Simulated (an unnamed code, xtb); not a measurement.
One start, two levels: BH3(HNMe2) (intended: bonds 3 B–H, 1 B–N, 6 C–H, 2 C–N, 1 H–N), positions of B1 and C5 exchanged.

```xyz
14

B      0.8297    -0.8283    -0.8029
H      0.9165     1.9370    -0.7056
H     -0.9797     1.4146    -0.9991
H     -0.3935     2.0963     0.7743
C     -0.0851     1.5081    -0.2165
N      0.2720    -0.0219     0.2734
C     -0.8832    -0.6711     0.8784
H      1.0861    -1.8363    -0.4622
H      0.0952    -0.8970    -1.6033
H      1.7189    -0.3421    -1.1978
H      0.9841     0.1199     0.9852
H     -0.6360    -1.6671     1.2581
H     -1.6658    -0.7575     0.1267
H     -1.2594    -0.0546     1.6912
```
Charge 0, spin multiplicity 1.

With GFN2-xTB (xtb 6.7.1) the first stationary point (minimum) lies 40.2 kcal/mol below the start; it is the intended molecule with like atoms exchanged; point group Cs.

Q: What does PBE0/def2-TZVP, restricted in the unnamed code give from the same start?

A: The same connectivity: the first stationary point (minimum) lies 40.8 kcal/mol below the start; it is the intended molecule with like atoms exchanged; point group Cs.
Bonds (Å): B1–N6 1.625, B1–H8 1.214, B1–H9 1.215, B1–H10 1.214, H2–C5 1.088, H3–C5 1.090, H4–C5 1.093, C5–N6 1.469, N6–C7 1.469, N6–H11 1.016, C7–H12 1.088, C7–H13 1.090, C7–H14 1.093; angles (°): N6–B1–H8 105.7, N6–B1–H9 105.3, N6–B1–H10 105.7, H8–B1–H9 113.1, H8–B1–H10 113.0, H9–B1–H10 113.1, H2–C5–H3 108.6, H2–C5–H4 110.3, H2–C5–N6 108.8, H3–C5–H4 109.8, H3–C5–N6 108.1, H4–C5–N6 111.2, B1–N6–C5 111.7, B1–N6–C7 111.8 (the first ones only).  Bonds are judged by distance (1.2 times the sum of covalent radii, 1.32 for bridging hydrogen, 1.5 where pieces are held stiffly; atoms across a flat four-ring of two O, N, S or halogen bridges, and doubly bridged s-block atoms, are not joined).
